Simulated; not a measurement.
Spin states of digermane, started from a rough parent molecule geometry. Each multiplicity (1, 3) was relaxed separately from this start (or a copy with other small noise):

```xyz
8

Ge    -1.1994     0.1078    -0.0442
Ge     1.1558    -0.1486     0.0320
H     -1.8350    -0.6767    -1.0912
H     -1.6120     1.5651    -0.2117
H     -1.8215    -0.3186     1.2630
H      1.6467    -1.4545     0.5256
H      1.8724     0.8938     0.8782
H      1.7930     0.0316    -1.3518
```

Charge 0. Energies are electronic, without zero-point terms. Runs at multiplicity 5 are not shown (unconverged, doubtful or too high), so this orders the listed states alone. The multiplicity alone is fixed; the spatial state is the one that the search reached.

Results with PBE/def2-TZVP (unrestricted):

```
state    ΔE (kcal/mol)  <S²>  point group                                                             bonding                                                               Hessian
-------  -------------  ----  -----------  ------------------------------------------------------------------  --------------------------------------------------------------------
singlet            0.0  0.00          D3d                                                          same bonds                                                               minimum
triplet           70.1  2.00          C2h  separated GeH3 + GeH3 (closest contact H···H 3.6 Å), [GeH3].[GeH3]  very flat minimum (lowest mode 7 cm⁻¹; its symmetry is not resolved)
```

- singlet: Bond lengths (Å): Ge1–Ge2 2.435, Ge1–H3 1.547, Ge1–H4 1.548, Ge1–H5 1.548, Ge2–H6 1.548, Ge2–H7 1.548, Ge2–H8 1.548; angles (°): Ge2–Ge1–H3 110.5, Ge2–Ge1–H4 110.5, Ge2–Ge1–H5 110.5, H3–Ge1–H4 108.5, H3–Ge1–H5 108.5, H4–Ge1–H5 108.5, Ge1–Ge2–H6 110.5, Ge1–Ge2–H7 110.5 (the first ones only).
- triplet: Bond lengths (Å): Ge1–H3 1.551, Ge1–H4 1.552, Ge1–H5 1.551, Ge2–H6 1.552, Ge2–H7 1.551, Ge2–H8 1.551; angles (°): H3–Ge1–H4 111.0, H3–Ge1–H5 111.0, H4–Ge1–H5 111.0, H6–Ge2–H7 111.0, H6–Ge2–H8 111.0, H7–Ge2–H8 111.1; closest contact between the pieces: H3···H8 3.65.

triplet: Which piece holds the spin is not read from the run.
triplet: Distances between the pieces and their soft modes are only loosely converged.
